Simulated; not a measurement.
`[CH3][Y]([OH])[F]` and `[CH3][Y]([NH2])[F]` differ in one atom or group.

PBE0-D4/def2-TZVP geometries, multiplicity 1. Each molecule was computed in one conformer, which needn't be the lowest.

Elements past krypton have def2 core potentials.

```csv
property,`[CH3][Y]([OH])[F]`
HOMO energy (PBE/def2-TZVPP) / eV,-5.33
size of the dipole moment (B3LYP/def2-TZVPP) / D,2.74
HOMO–LUMO gap (ωB97M-V/def2-TZVPP) / eV,8.20
LUMO energy (PBE0/def2-TZVPP) / eV,-1.81
size of the dipole moment (ωB97M-V/def2-TZVPP) / D,2.80
LUMO energy (PBE/def2-TZVPP) / eV,-2.56
```

Task: What does the change do to each property? (Best estimate.)

Result: The calculation gave: 
```
                                          property  `[CH3][Y]([NH2])[F]`  shift
                 HOMO energy (PBE/def2-TZVPP) / eV                 -5.35  -0.02
  size of the dipole moment (B3LYP/def2-TZVPP) / D                  1.94  -0.80
           HOMO–LUMO gap (ωB97M-V/def2-TZVPP) / eV                  8.48   0.28
                LUMO energy (PBE0/def2-TZVPP) / eV                 -1.69   0.12
size of the dipole moment (ωB97M-V/def2-TZVPP) / D                  1.88  -0.92
                 LUMO energy (PBE/def2-TZVPP) / eV                 -2.46   0.10
```

Dipoles are sizes alone; their direction can turn.

B3LYP here is the variant with VWN-RPA as its local correlation; programs differ in this.

Wall times of runs on species here (8 to 9 atoms): PBE0-D4/def2-TZVPP single point (2 runs), 2.1 to 2.8 s each; B97M-V/def2-TZVPP single point (2 runs), 8 to 9.5 s each; PBE0-D4/def2-TZVP relaxation (2 runs), 29 to 45 s each; PBE0-D4/def2-TZVP vibrational analysis (2 runs), 75 to 89 s each. They ran on 2 to 4 threads of Arm Neoverse V1 (where recorded). Some hosts were shared with other jobs. The program was a development build.
